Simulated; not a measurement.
Question: The mean radii <r> (bohr) of the occupied orbitals of an atom or ion are listed with their occupations. Method: scalar-relativistic Kohn-Sham, BLYP, spin-polarised, spherical densities, finite nucleus; Fermi nuclear charge, rms radius of each element as measured or else 0.836 A^(1/3) + 0.57 fm; computed with a radial shooting solver on a logarithmic mesh with Libxc functionals.

| orbital | occ. | <r> |
|---|---|---|
| 1s | 2 | 0.01548 |
| 2s | 2 | 0.06295 |

Name the element and its charge. Open shells, if any, are filled with parallel spins first.

Answer: Z = 84, polonium, charge +80: Po80+ in [He] 2s2. The 1s radius gives Z: for a bare nucleus <r> = (2 gamma + 1)/(2Z) with gamma = sqrt(1 - (Z/c)^2), 0.01536 bohr for Z = 84, and screening makes it slightly larger (0.01548 here). The occupations add up to 4, and the charge is Z minus that.

The run behind this took 0.06 s of wall time on one thread (processor not recorded).
